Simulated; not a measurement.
# Telling isomers of CH2ClFSi+ apart by their spectra

These gas-phase data were calculated for one isomer of CH2ClFSi+ at B3LYP-D3(BJ)/def2-SVP (harmonic, unscaled wavenumbers; equilibrium rotational constants with average atomic masses):

| Property | Result |
| --- | --- |
| rotational constants | 7.088, 3.445, 2.318 GHz |
| all wavenumbers above 1500 cm⁻¹ | 3252, 3126 |

Candidates:

(1) the doublet with the links of `[CH2][Si+](F)Cl`
(2) the doublet with the links of `F[SiH+][CH]Cl`

Assign the data to one candidate and say why.

Candidate (1). No mode falls between 2000 and 2380 cm⁻¹, where the Si–H stretch of (2) would stand.

The same quantities for all candidates:

```
     rotational constants (GHz)  wavenumbers above 1500 cm⁻¹  E above the lowest, B3LYP-D3(BJ)/def2-SVP (kcal/mol)
(1)         7.088, 3.445, 2.318                   3252, 3126                                                   0.0
(2)         28.13, 1.789, 1.682                   3165, 2356                                                  30.4
```

Harmonic stretches to hydrogen usually lie a few per cent above observed fundamentals. Each candidate is one conformer. Open shells are spin-unrestricted. Programs: an electronic-structure code.

Cost: 4 timed runs behind this (inputs of 6 atoms) needed 17 to 43 s of wall time each, on one thread of Intel Xeon 6975P-C (Granite Rapids). Launch command: `dft run input.yaml --threads 1 --pin off --max-ram 2610MiB --events-out events.jsonl --progress --plain --runs-dir runs`. The hosts were shared with other jobs. The program was a development build.
